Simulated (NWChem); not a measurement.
System: CH$_{5}$F$_{2}$InO; SMILES of its parts O.[CH3][In]([F])[F]

Here is an NWChem input.

```
start job
memory heap 200 mb stack 900 mb global 1100 mb
geometry units angstroms
  In    -0.000475     0.217556     0.112292
  F      1.563193    -0.851734     0.727135
  F     -1.565125    -0.847357     0.732790
  C      0.000456     2.243844    -0.526049
  H     -0.914865     2.737445    -0.175423
  H      0.033135     2.262280    -1.623748
  H      0.884521     2.753550    -0.122189
  O     -0.006736    -1.623156    -1.296341
  H     -0.775860    -1.976608    -0.808984
  H      0.763077    -1.980250    -0.812878
end
basis spherical
  * library 3-21g
end
dft
  xc b3lyp
  iterations 150
end
driver
  maxiter 120
end
task dft optimize
```

NWChem printed, in part:

```
             Northwest Computational Chemistry Package (NWChem) 7.3.0
             --------------------------------------------------------

 C1  symmetry detected

                             Geometry "geometry" -> ""
                             -------------------------

 Output coordinates in angstroms (scale by  1.889725989 to convert to a.u.)

  No.       Tag          Charge          X              Y              Z
 ---- ---------------- ---------- -------------- -------------- --------------
    1 In                  49.0000     0.00026418     0.21955482     0.09895306
    2 F                    9.0000     1.56492557    -0.86082607     0.69147520
    3 F                    9.0000    -1.56339973    -0.86134796     0.69375677
    4 C                    6.0000    -0.00125874     2.25960510    -0.49393454
    5 H                    1.0000    -0.91771987     2.74384818    -0.13337841
    6 H                    1.0000     0.03257144     2.30262442    -1.59091027
    7 H                    1.0000     0.88158076     2.76150360    -0.07780193
    8 O                    8.0000    -0.00163038    -1.58921586    -1.35047849
    9 H                    1.0000    -0.77072910    -1.95464665    -0.87199716
   10 H                    1.0000     0.76821499    -1.95585347    -0.87426465

 Effective nuclear repulsion energy (a.u.)     549.1752753281

                                Z-matrix (autoz)
                                --------

 Units are Angstrom for bonds and degrees for angles

      Type          Name      I     J     K     L     M      Value
      ----------- --------  ----- ----- ----- ----- ----- ----------
    1 Stretch                  1     2                       1.99160
    2 Stretch                  1     3                       1.99178
    3 Stretch                  1     4                       2.12446
    4 Stretch                  1     8                       2.31787
    5 Stretch                  4     5                       1.09745
    6 Stretch                  4     6                       1.09834
    7 Stretch                  4     7                       1.09749
    8 Stretch                  8     9                       0.97673
    9 Stretch                  8    10                       0.97666
   10 Bend                     1     4     5               109.42810
   11 Bend                     1     4     6               108.44050
   12 Bend                     1     4     7               109.43595
   13 Bend                     1     8     9                89.21319
   14 Bend                     1     8    10                89.27777
   15 Bend                     2     1     3               103.50513
   16 Bend                     2     1     4               127.19339
   17 Bend                     2     1     8                76.31189
   18 Bend                     3     1     4               127.14959
   19 Bend                     3     1     8                76.26762
   20 Bend                     4     1     8               125.08838
   21 Bend                     5     4     6               109.66812
   22 Bend                     5     4     7               110.20605
   23 Bend                     6     4     7               109.63391
   24 Bend                     9     8    10               103.96721
   25 Torsion                  2     1     4     5        -142.57663
   26 Torsion                  2     1     4     6          97.83157
   27 Torsion                  2     1     4     7         -21.72340
   28 Torsion                  2     1     8     9         105.93178
   29 Torsion                  2     1     8    10           1.95187
   30 Torsion                  3     1     4     5          17.94323
   31 Torsion                  3     1     4     6        -101.64856
   32 Torsion                  3     1     4     7         138.79647
   33 Torsion                  3     1     8     9          -1.94373
   34 Torsion                  3     1     8    10        -105.92363
   35 Torsion                  4     1     8     9        -127.96351
   36 Torsion                  4     1     8    10         128.05658
   37 Torsion                  5     4     1     8         117.63138
   38 Torsion                  6     4     1     8          -1.96042
   39 Torsion                  7     4     1     8        -121.51539

                           NWChem Geometry Optimization
                           ----------------------------

[...]

      ----------------------
      Optimization converged
      ----------------------

  Step       Energy      Delta E   Gmax     Grms     Xrms     Xmax
  ---- ---------------- -------- -------- -------- -------- --------
@   10   -6031.64976617 -3.8D-08  0.00004  0.00001  0.00051  0.00108
                                     ok       ok       ok       ok

                                Z-matrix (autoz)
                                --------

 Units are Angstrom for bonds and degrees for angles

      Type          Name      I     J     K     L     M      Value     Gradient
      ----------- --------  ----- ----- ----- ----- ----- ---------- ----------
    1 Stretch                  1     2                       1.98299   -0.00004
    2 Stretch                  1     3                       1.98311   -0.00004
    3 Stretch                  1     4                       2.14025   -0.00002
    4 Stretch                  1     8                       2.21313   -0.00003
    5 Stretch                  4     5                       1.09252    0.00000
    6 Stretch                  4     6                       1.09387    0.00000
    7 Stretch                  4     7                       1.09251    0.00000
    8 Stretch                  8     9                       1.01981    0.00002
    9 Stretch                  8    10                       1.01973    0.00002
   10 Bend                     1     4     5               110.47969    0.00000
   11 Bend                     1     4     6               108.04189    0.00000
   12 Bend                     1     4     7               110.55091    0.00000
   13 Bend                     1     8     9                84.90894   -0.00001
   14 Bend                     1     8    10                84.93434   -0.00001
   15 Bend                     2     1     3                99.41272   -0.00001
   16 Bend                     2     1     4               129.41566    0.00000
   17 Bend                     2     1     8                73.04387   -0.00001
   18 Bend                     3     1     4               129.43569    0.00000
   19 Bend                     3     1     8                73.02553   -0.00001
   20 Bend                     4     1     8               127.70235    0.00001
   21 Bend                     5     4     6               109.17508   -0.00000
   22 Bend                     5     4     7               109.40122   -0.00000
   23 Bend                     6     4     7               109.15769   -0.00000
   24 Bend                     9     8    10               105.48260   -0.00000
   25 Torsion                  2     1     4     5        -143.44073   -0.00000
   26 Torsion                  2     1     4     6          97.19237   -0.00000
   27 Torsion                  2     1     4     7         -22.19499   -0.00000
   28 Torsion                  2     1     8     9         105.92570   -0.00000
   29 Torsion                  2     1     8    10          -0.15262   -0.00000
   30 Torsion                  3     1     4     5          18.37168    0.00000
   31 Torsion                  3     1     4     6        -100.99523    0.00000
   32 Torsion                  3     1     4     7         139.61741    0.00000
   33 Torsion                  3     1     8     9           0.15237    0.00000
   34 Torsion                  3     1     8    10        -105.92595   -0.00000
   35 Torsion                  4     1     8     9        -126.96701    0.00000
   36 Torsion                  4     1     8    10         126.95467    0.00000
   37 Torsion                  5     4     1     8         117.46010   -0.00000
   38 Torsion                  6     4     1     8          -1.90681   -0.00000
   39 Torsion                  7     4     1     8        -121.29417   -0.00000

                         Geometry "geometry" -> "geometry"
                         ---------------------------------

 Output coordinates in angstroms (scale by  1.889725989 to convert to a.u.)

  No.       Tag          Charge          X              Y              Z
 ---- ---------------- ---------- -------------- -------------- --------------
    1 In                  49.0000    -0.00036632     0.19003023     0.04441315
    2 F                    9.0000     1.51300415    -0.96636411     0.59643146
    3 F                    9.0000    -1.51210368    -0.96732218     0.59932593
    4 C                    6.0000    -0.00110788     2.26036296    -0.49816581
    5 H                    1.0000    -0.90894330     2.74968254    -0.13761454
    6 H                    1.0000     0.03238748     2.32455584    -1.58964088
    7 H                    1.0000     0.87342009     2.76613911    -0.08226534
    8 O                    8.0000    -0.00157358    -1.56311889    -1.30628828
    9 H                    1.0000    -0.81259019    -1.86431401    -0.76634730
   10 H                    1.0000     0.81069236    -1.86440538    -0.76842881

 Effective nuclear repulsion energy (a.u.)     557.8669493807

                Final and change from initial internal coordinates
                --------------------------------------------------

                                Z-matrix (autoz)
                                --------

 Units are Angstrom for bonds and degrees for angles

[...]
```

Level: B3LYP/3-21G, non-relativistic.
